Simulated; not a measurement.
Correlation energies from several functionals, in hartree. Species: Ne3+ [He] 2s2 2p3; Rb7+ [Ar] 3d10 4s2; Ba+ [Xe] 6s1; Rg [Rn] 5f14 6d10 7s1. Calculated with a radial shooting solver on a logarithmic mesh with Libxc functionals: non-relativistic Kohn-Sham, exchange-only B88, spin-polarised, spherical densities, point nucleus. Every spin shell is full or empty, so the densities are truly spherical. Functionals are evaluated on that one density, not self-consistently.

PW92: Ne3+ -0.51003; Rb7+ -2.9814; Ba+ -5.3187; Rg -12.083
VWN5: Ne3+ -0.51297; Rb7+ -2.9952; Ba+ -5.3413; Rg -12.129
PZ: Ne3+ -0.50109; Rb7+ -2.9801; Ba+ -5.3193; Rg -12.100
Wigner: Ne3+ -0.28106; Rb7+ -1.6271; Ba+ -2.9133; Rg -6.0188
Chachiyo: Ne3+ -0.49333; Rb7+ -2.9434; Ba+ -5.2514; Rg -11.964
LYP: Ne3+ -0.22683; Rb7+ -1.5494; Ba+ -2.8069; Rg -6.1959
P86: Ne3+ -0.22198; Rb7+ -1.7629; Ba+ -3.3900; Rg -8.2080
PW91: Ne3+ -0.22491; Rb7+ -1.6841; Ba+ -3.2243; Rg -7.8450
OP (B88): Ne3+ -0.22958; Rb7+ -1.5026; Ba+ -2.7259; Rg -6.1154
TPSS: Ne3+ -0.20424; Rb7+ -1.5417; Ba+ -2.9847; Rg -7.3389
revTPSS: Ne3+ -0.21121; Rb7+ -1.5607; Ba+ -3.0195; Rg -7.3894
SCAN: Ne3+ -0.20106; Rb7+ -1.5453; Ba+ -2.9864; Rg -7.3992
Tao-Mo: Ne3+ -0.17223; Rb7+ -1.4744; Ba+ -2.8870; Rg -7.2174

Time and hardware: 4 timed runs behind this took 0.13 to 0.51 s of wall time each, on one thread (processor not recorded).
